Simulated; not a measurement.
Method: frozen-core CCSD(T)/cc-pVTZ // B3LYP-D3(BJ)/def2-TZVP.

Input:
```yaml
crystal:
  periodic: [false, false, false]
  atoms:
    - { symbol: C, position_ang: [-1.32368, 0.57765, 0.024356] }
    - { symbol: N, position_ang: [0.044404, 0.491325, 0.516149] }
    - { symbol: C, position_ang: [0.745501, -0.70502, 0.104312] }
    - { symbol: O, position_ang: [2.110292, -0.621006, 0.445346] }
    - { symbol: H, position_ang: [-1.785906, 1.491015, 0.398465] }
    - { symbol: H, position_ang: [-1.96074, -0.271864, 0.313488] }
    - { symbol: H, position_ang: [-1.315177, 0.631027, -1.066277] }
    - { symbol: H, position_ang: [0.065907, 0.56165, 1.52731] }
    - { symbol: H, position_ang: [0.384834, -1.624208, 0.586065] }
    - { symbol: H, position_ang: [0.599514, -0.811353, -0.978946] }
    - { symbol: H, position_ang: [2.420206, 0.240716, 0.138487] }
basis:
  gaussian: { orbitals: cc-pVTZ }
correlation:
  method: ccsd_t
```

Output:

```
Functional definition: HF
1251 factors; integrals over basis functions are off by at most 1.1e-3 eV
mean field evaluation 1: about -5688.8960 eV, gradient 3.7e1 eV
mean field evaluation 2: about -5689.0979 eV, gradient 3.8e1 eV
mean field evaluation 4: about -5692.1408 eV, gradient 3.8e0 eV
mean field evaluation 8: about -5692.1844 eV, gradient 2.4e-1 eV
mean field evaluation 16: about -5688.8944 eV, gradient 3.7e1 eV
mean field -5692.18458516 eV, -209.1839252032 hartree, gradient 2.3e-6 eV, S^2 0.000000; 0 other end points of the search recorded, 0 dependent functions left out
4 core orbitals not correlated
reference -5692.18458516 eV, -209.1839252032 hartree; 13, 13 occupied and 201, 201 virtual orbitals, 1251 factors
second order -22.02000771 eV of doubles, -0.00000000 eV of singles
cycle   1  -22.31293232 eV  change   -2.9e-1 eV  update   8.6e-2
cycle   2  -22.81111746 eV  change   -5.0e-1 eV  update   2.4e-2
cycle   3  -22.90173095 eV  change   -9.1e-2 eV  update   1.1e-2
cycle   4  -22.89492205 eV  change    6.8e-3 eV  update   2.4e-3
cycle   5  -22.89551566 eV  change   -5.9e-4 eV  update   1.2e-3
cycle   6  -22.89605151 eV  change   -5.4e-4 eV  update   3.9e-4
cycle   7  -22.89583081 eV  change    2.2e-4 eV  update   1.5e-4
cycle   8  -22.89577817 eV  change    5.3e-5 eV  update   4.8e-5
cycle   9  -22.89578336 eV  change   -5.2e-6 eV  update   1.7e-5
perturbative correction -0.85403734 eV, -0.0313852932 hartree
Total energy: -5715.93440586 eV, -210.0567150157 hartree
```

Cost: very roughly 4 core-minutes.
